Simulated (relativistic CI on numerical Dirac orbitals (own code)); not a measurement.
# Forbidden lines of Sg31+

Calculated at this level of theory: Dirac-Coulomb-Breit CI, orbitals from a KLI potential per configuration, a model potential for QED, unscaled Slater integrals (own radial code, finite nucleus).

CI space (outside the closed core [Kr] 4d10): 4f14 5s2 5p6 5d7, 4f14 5s2 5p6 5d6 5f, 4f14 5s2 5p5 5d8, 4f14 5s2 5p6 5d6 6s, 4f14 5s2 5p6 5d6 5g, 4f14 5s2 5p5 5d7 5f, 4f14 5s 5p6 5d8, 4f14 5s2 5p6 5d6 6p, 4f14 5s2 5p6 5d5 5f 6s, 4f14 5s2 5p5 5d7 5g, 4f14 5s 5p6 5d7 5f, 4f14 5s2 5p6 5d5 6s 6p, 4f14 5s2 5p6 5d6 6d, 4f14 5s2 5p5 5d7 6s, 4f14 5s2 5p6 5d6 7s, 4f14 5s 5p6 5d7 6s, 4f13 5s2 5p6 5d8, 4f14 5s2 5p6 5d5 6s2, 4f14 5s2 5p6 5d4 5f 6s2, 4f14 5s2 5p6 5d4 5g 6s2, 4f14 5s2 5p5 5d5 5f 6s2, 4f14 5p6 5d9, 4f14 5p5 5d10, 4f14 5p5 5d9 5f. Double excitations out of closed p, d and f shells are left out; levels of such configurations are missing from the list, as are those of other unlisted configurations, and high levels can miss mixing partners. These lack a partner that the ground configuration has and come out too high: 4f14 5s2 5p5 5d7 5g, 4f14 5s2 5p5 5d7 6s, 4f13 5s2 5p6 5d8.

```
λ vac (Å)                         Lower                              Upper  Type   A (s⁻¹)  log gf
   58.220   4f14 5s2 5p6 5d7 4F_9/2 [1]   4f14 5s2 5p6 5d6 6s 4P_5/2 [112]    E2  4.30e+07   -3.88
   58.266   4f14 5s2 5p6 5d7 2D_5/2 [3]   4f14 5s2 5p6 5d6 6s 4P_1/2 [151]    E2  7.64e+07   -4.11
   58.332   4f14 5s2 5p6 5d7 4F_9/2 [1]   4f14 5s2 5p6 5d6 6s 2F_7/2 [110]    E2  6.79e+07   -3.56
   58.887   4f14 5s2 5p6 5d7 2P_3/2 [2]   4f14 5s2 5p6 5d6 6s 2D_3/2 [124]    E2  6.68e+07   -3.86
   58.976   4f14 5s2 5p6 5d7 4F_9/2 [1]   4f14 5s2 5p6 5d6 6s 4F_9/2 [100]    E2  3.51e+07   -3.74
   59.277   4f14 5s2 5p6 5d7 2P_3/2 [2]   4f14 5s2 5p6 5d6 6s 4P_5/2 [112]    E2  7.02e+06   -4.65
   59.393   4f14 5s2 5p6 5d7 2P_3/2 [2]   4f14 5s2 5p6 5d6 6s 2F_7/2 [110]    E2  1.45e+07   -4.21
   59.645   4f14 5s2 5p6 5d7 2D_5/2 [3]   4f14 5s2 5p6 5d6 6s 2D_3/2 [124]    E2  3.23e+07   -4.16
   60.045   4f14 5s2 5p6 5d7 2D_5/2 [3]   4f14 5s2 5p6 5d6 6s 4P_5/2 [112]    E2  7.63e+06   -4.61
   60.165   4f14 5s2 5p6 5d7 2D_5/2 [3]   4f14 5s2 5p6 5d6 6s 2F_7/2 [110]    E2  3.26e+07   -3.85
   60.851   4f14 5s2 5p6 5d7 2D_5/2 [3]   4f14 5s2 5p6 5d6 6s 4F_9/2 [100]    E2  3.04e+06   -4.77
   66.511   4f14 5s2 5p6 5d7 4F_9/2 [1]  4f14 5s2 5p6 5d6 5f 4H°_13/2 [38]    M2  4.59e+04   -6.37
   408.74  4f14 5s2 5p6 5d7 4F_5/2 [13]       4f14 5s2 5p6 5d7 2D_3/2 [19]    M1  3.60e+05   -4.44
   421.65   4f14 5s2 5p6 5d7 4F_9/2 [5]       4f14 5s2 5p6 5d7 2G_7/2 [17]    M1  9.05e+04   -4.71
   432.99   4f14 5s2 5p6 5d7 4F_9/2 [5]       4f14 5s2 5p6 5d7 2H_9/2 [15]    M1  1.29e+05   -4.44
   442.76   4f14 5s2 5p6 5d7 4F_7/2 [4]       4f14 5s2 5p6 5d7 4F_5/2 [13]    M1  3.53e+05   -4.21
   447.71   4f14 5s2 5p6 5d7 4F_9/2 [1]        4f14 5s2 5p6 5d7 4F_9/2 [5]    M1  1.32e+05   -4.40
   475.03  4f14 5s2 5p6 5d7 2H_11/2 [9]       4f14 5s2 5p6 5d7 2H_9/2 [15]    M1  7.67e+04   -4.59
   476.37   4f14 5s2 5p6 5d7 4P_3/2 [6]       4f14 5s2 5p6 5d7 4P_3/2 [14]    M1  1.69e+05   -4.64
   484.86   4f14 5s2 5p6 5d7 4F_9/2 [1]        4f14 5s2 5p6 5d7 4F_7/2 [4]    M1  2.08e+05   -4.23
```

Terms are leading LS components. Brackets give the number of a level in order of energy, since labels repeat. The list gives strong lines, with weight on those to low levels, among the lowest 400 of 9178 levels, so that lines to higher ones, which can be the strongest, are missing. Levels whose partners in the same complex of configurations lie outside the list can be far off, and so can their lines. Rates are taken at the computed energies, electric ones in the length gauge.

At this charge energies of transitions that change n are usually good to better than 1 %, and those within a shell (Δn = 0) to a few per cent. Terms inside the open d or f shell come out 10 to 20 % too wide with unscaled integrals.

LS names give the leading component of a level, which can be under half, so a name can repeat, a term be missing and a line seem to break the LS rules.

Run time: the calculation behind this took 10 s (wall time) on one thread of Arm Neoverse V2. The host was shared with other jobs, which can slow a run.
